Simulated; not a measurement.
Molecular dynamics of C4H8Si

Input:

```yaml
crystal:
  periodic: [false, false, false]
  atoms:
    - { symbol: C, position_ang: [-1.661462, 0.86085, 1.022021] }
    - { symbol: C, position_ang: [-0.30798, 0.352319, 0.62822] }
    - { symbol: C, position_ang: [0.486124, -0.230392, -0.241395] }
    - { symbol: Si, position_ang: [0.760787, -1.025788, -1.874804] }
    - { symbol: C, position_ang: [1.117742, 0.203297, 1.077679] }
    - { symbol: H, position_ang: [-1.621787, 1.941516, 1.228752] }
    - { symbol: H, position_ang: [-2.009479, 0.359785, 1.938503] }
    - { symbol: H, position_ang: [-2.395909, 0.682975, 0.224185] }
    - { symbol: H, position_ang: [2.140141, -1.431087, -1.994776] }
    - { symbol: H, position_ang: [-0.092248, -2.184742, -2.001887] }
    - { symbol: H, position_ang: [0.441972, -0.092565, -2.9305] }
    - { symbol: H, position_ang: [1.381577, -0.551447, 1.832995] }
    - { symbol: H, position_ang: [1.780823, 1.08038, 1.105708] }
magnetization:
  spin_polarized: true
basis:
  gaussian: { orbitals: STO-3G }
hamiltonian:
  xc: pbe0
md:
  timestep: 0.5
  n_steps: 183
  ensemble: nvt_nose_hoover
  temperature: 700.0
  initial_velocities: maxwell_boltzmann
  seed: 279536
  nose_hoover: { tau: 1.0, chain_length: 1 }
```

Command:

```bash
$ dft run input.yaml --threads 1 --pin off --max-ram 2048MiB --backend cpu --events-out ev --progress --plain --runs-dir out
```

It starts from a relaxed structure.

Output, in part (one step line in 2, the closing report, with atoms numbered from 0):

```
md step     0: t =     0.00 fs  T =   700.0 K  F+E_penalty+E_count = -12003.33482250 eV  E_kin = 0.995302 eV  conserved = -12002.33952051 eV  (25 SCF iters)
md step     2: t =     1.00 fs  T =   610.8 K  F+E_penalty+E_count = -12003.17968006 eV  E_kin = 0.868430 eV  conserved = -12002.33645221 eV  (29 SCF iters)
md step     4: t =     2.00 fs  T =   567.3 K  F+E_penalty+E_count = -12002.89117197 eV  E_kin = 0.806654 eV  conserved = -12002.32959713 eV  (29 SCF iters)
md step     6: t =     3.00 fs  T =   870.6 K  F+E_penalty+E_count = -12002.77409689 eV  E_kin = 1.237802 eV  conserved = -12002.33128876 eV  (28 SCF iters)
md step     8: t =     4.00 fs  T =   946.5 K  F+E_penalty+E_count = -12002.73519646 eV  E_kin = 1.345851 eV  conserved = -12002.33617360 eV  (29 SCF iters)
md step    10: t =     5.00 fs  T =   498.2 K  F+E_penalty+E_count = -12002.53815268 eV  E_kin = 0.708431 eV  conserved = -12002.33461386 eV  (29 SCF iters)
md step    12: t =     6.00 fs  T =   363.9 K  F+E_penalty+E_count = -12002.33044943 eV  E_kin = 0.517379 eV  conserved = -12002.33207796 eV  (29 SCF iters)
md step    14: t =     7.00 fs  T =   729.6 K  F+E_penalty+E_count = -12002.19765783 eV  E_kin = 1.037419 eV  conserved = -12002.33071060 eV  (30 SCF iters)
md step    16: t =     8.00 fs  T =  1368.5 K  F+E_penalty+E_count = -12002.13089660 eV  E_kin = 1.945789 eV  conserved = -12002.33071618 eV  (28 SCF iters)
md step    18: t =     9.00 fs  T =   625.7 K  F+E_penalty+E_count = -12002.10557863 eV  E_kin = 0.889637 eV  conserved = -12002.33095803 eV  (29 SCF iters)
md step    20: t =    10.00 fs  T =   352.0 K  F+E_penalty+E_count = -12002.19590635 eV  E_kin = 0.500457 eV  conserved = -12002.33295429 eV  (29 SCF iters)
md step    22: t =    11.00 fs  T =   548.3 K  F+E_penalty+E_count = -12002.36327052 eV  E_kin = 0.779615 eV  conserved = -12002.33563777 eV  (29 SCF iters)
md step    24: t =    12.00 fs  T =  1012.5 K  F+E_penalty+E_count = -12002.46539923 eV  E_kin = 1.439597 eV  conserved = -12002.33510906 eV  (29 SCF iters)
md step    26: t =    13.00 fs  T =   802.5 K  F+E_penalty+E_count = -12002.38476572 eV  E_kin = 1.141051 eV  conserved = -12002.33162676 eV  (29 SCF iters)
md step    28: t =    14.00 fs  T =   475.1 K  F+E_penalty+E_count = -12002.32555549 eV  E_kin = 0.675472 eV  conserved = -12002.33119690 eV  (30 SCF iters)
md step    30: t =    15.00 fs  T =   552.0 K  F+E_penalty+E_count = -12002.37333486 eV  E_kin = 0.784854 eV  conserved = -12002.33246043 eV  (29 SCF iters)
md step    32: t =    16.00 fs  T =   914.5 K  F+E_penalty+E_count = -12002.45107156 eV  E_kin = 1.300340 eV  conserved = -12002.33267272 eV  (29 SCF iters)
md step    34: t =    17.00 fs  T =   860.5 K  F+E_penalty+E_count = -12002.46150929 eV  E_kin = 1.223468 eV  conserved = -12002.33161113 eV  (29 SCF iters)
md step    36: t =    18.00 fs  T =   542.8 K  F+E_penalty+E_count = -12002.46326122 eV  E_kin = 0.771844 eV  conserved = -12002.33140878 eV  (29 SCF iters)
md step    38: t =    19.00 fs  T =   540.5 K  F+E_penalty+E_count = -12002.53385925 eV  E_kin = 0.768456 eV  conserved = -12002.33299144 eV  (29 SCF iters)
md step    40: t =    20.00 fs  T =   781.2 K  F+E_penalty+E_count = -12002.60227627 eV  E_kin = 1.110775 eV  conserved = -12002.33531659 eV  (29 SCF iters)
md step    42: t =    21.00 fs  T =   800.5 K  F+E_penalty+E_count = -12002.48366458 eV  E_kin = 1.138218 eV  conserved = -12002.33390384 eV  (29 SCF iters)
md step    44: t =    22.00 fs  T =   581.9 K  F+E_penalty+E_count = -12002.26025726 eV  E_kin = 0.827367 eV  conserved = -12002.32755864 eV  (29 SCF iters)
md step    46: t =    23.00 fs  T =   700.6 K  F+E_penalty+E_count = -12002.29703589 eV  E_kin = 0.996161 eV  conserved = -12002.32728521 eV  (29 SCF iters)
md step    48: t =    24.00 fs  T =   969.0 K  F+E_penalty+E_count = -12002.59675756 eV  E_kin = 1.377774 eV  conserved = -12002.33458476 eV  (29 SCF iters)
md step    50: t =    25.00 fs  T =   652.7 K  F+E_penalty+E_count = -12002.73204416 eV  E_kin = 0.928029 eV  conserved = -12002.33703407 eV  (29 SCF iters)
md step    52: t =    26.00 fs  T =   404.4 K  F+E_penalty+E_count = -12002.67562226 eV  E_kin = 0.574979 eV  conserved = -12002.33541968 eV  (29 SCF iters)
md step    54: t =    27.00 fs  T =   515.0 K  F+E_penalty+E_count = -12002.59954383 eV  E_kin = 0.732201 eV  conserved = -12002.33333230 eV  (26 SCF iters)
md step    56: t =    28.00 fs  T =  1084.6 K  F+E_penalty+E_count = -12002.57775684 eV  E_kin = 1.542182 eV  conserved = -12002.33199284 eV  (28 SCF iters)
md step    58: t =    29.00 fs  T =   963.6 K  F+E_penalty+E_count = -12002.61846691 eV  E_kin = 1.370059 eV  conserved = -12002.33242839 eV  (28 SCF iters)
md step    60: t =    30.00 fs  T =   460.6 K  F+E_penalty+E_count = -12002.69708570 eV  E_kin = 0.654901 eV  conserved = -12002.33429881 eV  (29 SCF iters)
md step    62: t =    31.00 fs  T =   415.4 K  F+E_penalty+E_count = -12002.78715107 eV  E_kin = 0.590628 eV  conserved = -12002.33675722 eV  (29 SCF iters)
md step    64: t =    32.00 fs  T =   682.2 K  F+E_penalty+E_count = -12002.79044919 eV  E_kin = 0.969946 eV  conserved = -12002.33817627 eV  (29 SCF iters)
md step    66: t =    33.00 fs  T =   915.0 K  F+E_penalty+E_count = -12002.49027212 eV  E_kin = 1.300946 eV  conserved = -12002.33302332 eV  (29 SCF iters)
md step    68: t =    34.00 fs  T =   662.1 K  F+E_penalty+E_count = -12002.02833866 eV  E_kin = 0.941480 eV  conserved = -12002.32258419 eV  (28 SCF iters)
md step    70: t =    35.00 fs  T =   674.8 K  F+E_penalty+E_count = -12001.96753743 eV  E_kin = 0.959429 eV  conserved = -12002.32504615 eV  (29 SCF iters)
md step    72: t =    36.00 fs  T =   889.8 K  F+E_penalty+E_count = -12002.18379232 eV  E_kin = 1.265232 eV  conserved = -12002.33413853 eV  (29 SCF iters)
md step    74: t =    37.00 fs  T =   639.2 K  F+E_penalty+E_count = -12002.15983336 eV  E_kin = 0.908862 eV  conserved = -12002.33417359 eV  (29 SCF iters)
md step    76: t =    38.00 fs  T =   412.6 K  F+E_penalty+E_count = -12001.95152017 eV  E_kin = 0.586656 eV  conserved = -12002.33046369 eV  (29 SCF iters)
md step    78: t =    39.00 fs  T =   556.4 K  F+E_penalty+E_count = -12001.76638379 eV  E_kin = 0.791101 eV  conserved = -12002.32748291 eV  (30 SCF iters)
md step    80: t =    40.00 fs  T =  1192.3 K  F+E_penalty+E_count = -12001.66087350 eV  E_kin = 1.695267 eV  conserved = -12002.32599377 eV  (29 SCF iters)
md step    82: t =    41.00 fs  T =   887.0 K  F+E_penalty+E_count = -12001.61411419 eV  E_kin = 1.261134 eV  conserved = -12002.32643503 eV  (29 SCF iters)
md step    84: t =    42.00 fs  T =   425.0 K  F+E_penalty+E_count = -12001.67154043 eV  E_kin = 0.604219 eV  conserved = -12002.32805144 eV  (30 SCF iters)
md step    86: t =    43.00 fs  T =   490.9 K  F+E_penalty+E_count = -12001.85257698 eV  E_kin = 0.697939 eV  conserved = -12002.33007309 eV  (30 SCF iters)
md step    88: t =    44.00 fs  T =   908.7 K  F+E_penalty+E_count = -12002.10504403 eV  E_kin = 1.291994 eV  conserved = -12002.33156201 eV  (30 SCF iters)
md step    90: t =    45.00 fs  T =   902.2 K  F+E_penalty+E_count = -12002.27971418 eV  E_kin = 1.282841 eV  conserved = -12002.33177385 eV  (30 SCF iters)
md step    92: t =    46.00 fs  T =   529.1 K  F+E_penalty+E_count = -12002.36099311 eV  E_kin = 0.752268 eV  conserved = -12002.33208815 eV  (29 SCF iters)
md step    94: t =    47.00 fs  T =   498.7 K  F+E_penalty+E_count = -12002.47145414 eV  E_kin = 0.709130 eV  conserved = -12002.33273308 eV  (30 SCF iters)
md step    96: t =    48.00 fs  T =   791.9 K  F+E_penalty+E_count = -12002.63766382 eV  E_kin = 1.125945 eV  conserved = -12002.33340910 eV  (29 SCF iters)
md step    98: t =    49.00 fs  T =   927.3 K  F+E_penalty+E_count = -12002.78404166 eV  E_kin = 1.318451 eV  conserved = -12002.33371252 eV  (29 SCF iters)
md step   100: t =    50.00 fs  T =   612.2 K  F+E_penalty+E_count = -12002.85078585 eV  E_kin = 0.870459 eV  conserved = -12002.33398217 eV  (29 SCF iters)
md step   102: t =    51.00 fs  T =   486.5 K  F+E_penalty+E_count = -12002.89037054 eV  E_kin = 0.691769 eV  conserved = -12002.33516399 eV  (29 SCF iters)
md step   104: t =    52.00 fs  T =   626.3 K  F+E_penalty+E_count = -12002.88005466 eV  E_kin = 0.890527 eV  conserved = -12002.33633393 eV  (29 SCF iters)
md step   106: t =    53.00 fs  T =   826.6 K  F+E_penalty+E_count = -12002.68524590 eV  E_kin = 1.175260 eV  conserved = -12002.33476793 eV  (30 SCF iters)
md step   108: t =    54.00 fs  T =   702.3 K  F+E_penalty+E_count = -12002.28082750 eV  E_kin = 0.998567 eV  conserved = -12002.32770472 eV  (28 SCF iters)
md step   110: t =    55.00 fs  T =   641.1 K  F+E_penalty+E_count = -12002.04192351 eV  E_kin = 0.911511 eV  conserved = -12002.32355082 eV  (27 SCF iters)
md step   112: t =    56.00 fs  T =   904.8 K  F+E_penalty+E_count = -12002.18140062 eV  E_kin = 1.286475 eV  conserved = -12002.33094627 eV  (29 SCF iters)
md step   114: t =    57.00 fs  T =   772.6 K  F+E_penalty+E_count = -12002.29465553 eV  E_kin = 1.098527 eV  conserved = -12002.33585711 eV  (29 SCF iters)
md step   116: t =    58.00 fs  T =   442.5 K  F+E_penalty+E_count = -12002.16990242 eV  E_kin = 0.629201 eV  conserved = -12002.33376555 eV  (29 SCF iters)
md step   118: t =    59.00 fs  T =   440.0 K  F+E_penalty+E_count = -12002.01537076 eV  E_kin = 0.625552 eV  conserved = -12002.33024117 eV  (29 SCF iters)
md step   120: t =    60.00 fs  T =   991.6 K  F+E_penalty+E_count = -12001.97934250 eV  E_kin = 1.409968 eV  conserved = -12002.32805643 eV  (28 SCF iters)
md step   122: t =    61.00 fs  T =  1160.8 K  F+E_penalty+E_count = -12002.11331638 eV  E_kin = 1.650489 eV  conserved = -12002.32933176 eV  (29 SCF iters)
md step   124: t =    62.00 fs  T =   497.4 K  F+E_penalty+E_count = -12002.28773686 eV  E_kin = 0.707300 eV  conserved = -12002.33251180 eV  (29 SCF iters)
md step   126: t =    63.00 fs  T =   370.7 K  F+E_penalty+E_count = -12002.44902501 eV  E_kin = 0.527081 eV  conserved = -12002.33545144 eV  (29 SCF iters)
md step   128: t =    64.00 fs  T =   592.0 K  F+E_penalty+E_count = -12002.56172887 eV  E_kin = 0.841730 eV  conserved = -12002.33701847 eV  (29 SCF iters)
md step   130: t =    65.00 fs  T =   971.5 K  F+E_penalty+E_count = -12002.49580077 eV  E_kin = 1.381373 eV  conserved = -12002.33396402 eV  (29 SCF iters)
md step   132: t =    66.00 fs  T =   782.6 K  F+E_penalty+E_count = -12002.28010618 eV  E_kin = 1.112713 eV  conserved = -12002.32684070 eV  (29 SCF iters)
md step   134: t =    67.00 fs  T =   585.3 K  F+E_penalty+E_count = -12002.29774781 eV  E_kin = 0.832165 eV  conserved = -12002.32871995 eV  (29 SCF iters)
md step   136: t =    68.00 fs  T =   677.2 K  F+E_penalty+E_count = -12002.48635158 eV  E_kin = 0.962947 eV  conserved = -12002.33361227 eV  (29 SCF iters)
md step   138: t =    69.00 fs  T =   755.0 K  F+E_penalty+E_count = -12002.58936504 eV  E_kin = 1.073504 eV  conserved = -12002.33350451 eV  (29 SCF iters)
md step   140: t =    70.00 fs  T =   672.0 K  F+E_penalty+E_count = -12002.57408310 eV  E_kin = 0.955426 eV  conserved = -12002.33222722 eV  (29 SCF iters)
md step   142: t =    71.00 fs  T =   620.5 K  F+E_penalty+E_count = -12002.52999211 eV  E_kin = 0.882247 eV  conserved = -12002.33179120 eV  (29 SCF iters)
md step   144: t =    72.00 fs  T =   702.2 K  F+E_penalty+E_count = -12002.49508437 eV  E_kin = 0.998402 eV  conserved = -12002.33159363 eV  (29 SCF iters)
md step   146: t =    73.00 fs  T =   790.2 K  F+E_penalty+E_count = -12002.45835552 eV  E_kin = 1.123562 eV  conserved = -12002.33112270 eV  (29 SCF iters)
md step   148: t =    74.00 fs  T =   720.4 K  F+E_penalty+E_count = -12002.42504681 eV  E_kin = 1.024326 eV  conserved = -12002.33086471 eV  (29 SCF iters)
md step   150: t =    75.00 fs  T =   648.2 K  F+E_penalty+E_count = -12002.43988325 eV  E_kin = 0.921712 eV  conserved = -12002.33037194 eV  (29 SCF iters)
md step   152: t =    76.00 fs  T =   723.0 K  F+E_penalty+E_count = -12002.56086125 eV  E_kin = 1.028013 eV  conserved = -12002.33094179 eV  (29 SCF iters)
md step   154: t =    77.00 fs  T =   781.1 K  F+E_penalty+E_count = -12002.73706364 eV  E_kin = 1.110587 eV  conserved = -12002.33472741 eV  (29 SCF iters)
md step   156: t =    78.00 fs  T =   633.0 K  F+E_penalty+E_count = -12002.78154872 eV  E_kin = 0.900076 eV  conserved = -12002.33511483 eV  (29 SCF iters)
md step   158: t =    79.00 fs  T =   545.5 K  F+E_penalty+E_count = -12002.72078058 eV  E_kin = 0.775660 eV  conserved = -12002.33313693 eV  (29 SCF iters)
md step   160: t =    80.00 fs  T =   696.9 K  F+E_penalty+E_count = -12002.66870138 eV  E_kin = 0.990916 eV  conserved = -12002.33216371 eV  (29 SCF iters)
md step   162: t =    81.00 fs  T =   910.7 K  F+E_penalty+E_count = -12002.64264012 eV  E_kin = 1.294842 eV  conserved = -12002.33169199 eV  (29 SCF iters)
md step   164: t =    82.00 fs  T =   739.6 K  F+E_penalty+E_count = -12002.63353770 eV  E_kin = 1.051647 eV  conserved = -12002.33166419 eV  (29 SCF iters)
md step   166: t =    83.00 fs  T =   553.8 K  F+E_penalty+E_count = -12002.66149265 eV  E_kin = 0.787422 eV  conserved = -12002.33345084 eV  (29 SCF iters)
md step   168: t =    84.00 fs  T =   583.2 K  F+E_penalty+E_count = -12002.66899656 eV  E_kin = 0.829255 eV  conserved = -12002.33554126 eV  (29 SCF iters)
md step   170: t =    85.00 fs  T =   715.9 K  F+E_penalty+E_count = -12002.52770135 eV  E_kin = 1.017910 eV  conserved = -12002.33388732 eV  (29 SCF iters)
md step   172: t =    86.00 fs  T =   764.4 K  F+E_penalty+E_count = -12002.23276584 eV  E_kin = 1.086849 eV  conserved = -12002.32685403 eV  (29 SCF iters)
md step   174: t =    87.00 fs  T =   786.2 K  F+E_penalty+E_count = -12002.09444469 eV  E_kin = 1.117935 eV  conserved = -12002.32468035 eV  (29 SCF iters)
md step   176: t =    88.00 fs  T =   803.3 K  F+E_penalty+E_count = -12002.24337802 eV  E_kin = 1.142200 eV  conserved = -12002.32911851 eV  (29 SCF iters)
md step   178: t =    89.00 fs  T =   668.9 K  F+E_penalty+E_count = -12002.43399325 eV  E_kin = 0.951111 eV  conserved = -12002.33343239 eV  (29 SCF iters)
md step   180: t =    90.00 fs  T =   543.7 K  F+E_penalty+E_count = -12002.49086163 eV  E_kin = 0.773118 eV  conserved = -12002.33433183 eV  (29 SCF iters)
md step   182: t =    91.00 fs  T =   581.5 K  F+E_penalty+E_count = -12002.43401215 eV  E_kin = 0.826772 eV  conserved = -12002.33216602 eV  (30 SCF iters)
md step   183: t =    91.50 fs  T =   681.6 K  F+E_penalty+E_count = -12002.38972858 eV  E_kin = 0.969141 eV  conserved = -12002.33057984 eV  (27 SCF iters)
Total energy: -12002.38974885 eV, -441.0796877584 hartree
Atom 0 at    -1.593447     1.022996     1.005050 Å, force    -0.989603     1.480173    -1.998937 eV/Å
Atom 1 at    -0.347168     0.304394     0.663732 Å, force     2.202129    -0.370900     0.505580 eV/Å
Atom 2 at     0.425383    -0.279154    -0.227520 Å, force     0.074229     0.107682     0.530563 eV/Å
Atom 3 at     0.796276    -0.953271    -1.964747 Å, force     0.114601    -1.418477     4.241109 eV/Å
Atom 4 at     1.044706    -0.055719     1.212554 Å, force    -2.708110    -0.276191    -2.319481 eV/Å
Atom 5 at    -2.233047     0.895837     0.035665 Å, force     0.512018     0.503563     2.388943 eV/Å
Atom 6 at    -1.322700     2.146960     1.108776 Å, force    -0.851190    -1.927267     0.122717 eV/Å
Atom 7 at    -2.089710     0.624842     1.930222 Å, force     0.215430     0.470503    -0.832116 eV/Å
Atom 8 at     1.961502    -0.156638    -2.097153 Å, force     0.775182    -0.005030    -1.297108 eV/Å
Atom 9 at     1.034455    -2.398272    -1.560622 Å, force     0.030650     1.453568    -1.202849 eV/Å
Atom 10 at    -0.314859    -0.804125    -2.829562 Å, force    -0.347647     0.229419    -0.708583 eV/Å
Atom 11 at     1.057266    -0.893495     1.873611 Å, force     0.339507    -1.134395     0.801241 eV/Å
Atom 12 at     1.793937     0.675589     1.454661 Å, force     0.632804     0.887352    -0.231081 eV/Å
Dipole moment:    -0.094324    -0.004611    -0.338895 e Å
```

The run went to its last step. The conserved energy stayed within 1.4 meV per atom of its start (net change 0.69 meV per atom), so the integration is sound. A run of 0.091 ps of so small a system gives no equilibrium averages. Limits of this set-up: minimal basis.

The same pairs are bonded in the first frame and the last. Pairs count as bonded within 1.25 times the sum of covalent radii (0.12 Å more for H–H).

Last frame:

```xyz
13
Properties=species:S:1:pos:R:3
C -1.593 1.023 1.005
C -0.347 0.304 0.664
C 0.425 -0.279 -0.228
Si 0.796 -0.953 -1.965
C 1.045 -0.056 1.213
H -2.233 0.896 0.036
H -1.323 2.147 1.109
H -2.090 0.625 1.930
H 1.962 -0.157 -2.097
H 1.034 -2.398 -1.561
H -0.315 -0.804 -2.830
H 1.057 -0.893 1.874
H 1.794 0.676 1.455
```

The run took 12 min on 1 thread of Intel(R) Xeon(R) Platinum 8259CL CPU @ 2.50GHz (Skylake/Cascade Lake), on a shared host, peak memory 0.16 GiB.
